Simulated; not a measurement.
Task: Ra V, 84 electrons, occupied as [Hg] 6p4. All-electron calculation, scalar-relativistic Kohn-Sham, r2SCAN, spin-polarised, spherical densities, finite nucleus; open shells are filled with parallel spins first (spin-orbit coupling, left out, can overturn this in heavy ions); meta-GGA in the generalised Kohn-Sham scheme; Fermi nuclear charge, rms radius 5.7211 fm. Program: a radial shooting solver on a logarithmic mesh with Libxc functionals. Some entries of the table are withheld. Estimate them.

orbital,occ.,eigenvalue (hartree),<1/r> (bohr^-1)
1s up,1,-3832.219,113.5
1s down,1,-3832.215,113.5
2s up,1,-706.6971,26.74
2s down,1,-706.6964,26.74
2p up,3,-595.8321,22.83
2p down,3,-595.8297,22.83
3s up,1,-176.8517,9.898
3s down,1,-176.8503,9.898
3p up,3,-145.5837,8.782
3p down,3,-145.5819,8.782
3d up,5,-116.4601,8.179
3d down,5,-116.4582,8.179
4s up,1,-44.73401,4.292
4s down,1,-44.73030,4.292
4p up,3,-34.46255,3.819
4p down,3,-34.45885,3.819
4d up,5,-23.41706,3.444
4d down,5,-23.41283,3.445
4f up,7,-11.50008,3.085
4f down,7,-11.49540,3.086
5s up,1,-10.42716,1.884
5s down,1,-10.41674,1.883
5p up,3,-7.36058,1.632
5p down,3,-7.35357,1.631
5d up,5,-3.95975,1.326
5d down,5,-3.94798,1.330
6s up,1,(1),0.7972
6s down,1,(2),0.8075
6p up,3,-1.88433,0.6638
6p down,1,-1.79396,0.6641
5f up,0,-1.08456,(3)
5f down,0,-1.03278,(4)
7s up,0,(5),0.3996
7s down,0,(6),0.3812

Result: 
(1) 6s up eigenvalue (hartree): -2.63470
(2) 6s down eigenvalue (hartree): -2.55414
(3) 5f up <1/r> (bohr^-1): 0.7628
(4) 5f down <1/r> (bohr^-1): 0.7741
(5) 7s up eigenvalue (hartree): -0.95109
(6) 7s down eigenvalue (hartree): -0.93275

Timing: the run behind this took 0.44 s of wall time on one thread (processor not recorded).
